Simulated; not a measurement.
Values are calculated unless marked as measured or tabulated.
Pt6+, configuration [Xe] 4f14 5d3.5 5f0.5 (fractional occupations, a model configuration). Level of theory: Dirac Kohn-Sham, LDA (Slater exchange, Perdew-Wang correlation), spin-unpolarised, spherical densities, finite nucleus; open shells fill j = l - 1/2 first; Fermi nuclear charge, rms radius 5.427 fm (a radial shooting solver on a logarithmic mesh with Libxc functionals).

Normalised radial functions P(r) = r R(r) (large component), r in bohr:

```
   r/bohr * 5d3/2 (the largest magnitude, 0.973, reaches the edge; | marks zero)
 0.002097                             *
  0.00282                             *
 0.003791                             *
 0.005097                             *
 0.006853                             *
 0.009213                             *
  0.01239                             *
  0.01665                             *
  0.02239                             |*
   0.0301                             | *
  0.04047                             |  *
  0.05441                             |    *
  0.07316                             |       *
  0.09836                             |        *
   0.1322                             |       *
   0.1778                             | *
    0.239                      *      |
   0.3214                *            |
   0.4321                  *          |
   0.5809                             | *
    0.781                             |                 *
     1.05                             |                          *
    1.412                             |                        *
    1.898                             |               *
    2.552                             |     *
    3.431                             |*
    4.613                             *
    6.202                             *
```

5d3/2: eigenvalue -86.481 eV, 2 radial nodes at r = 0.193, 0.562 bohr, <r> = 1.32 bohr, 90 % of the charge inside 1.93 bohr.

The calculation behind this took 0.15 s (wall time) on one thread (processor not recorded).
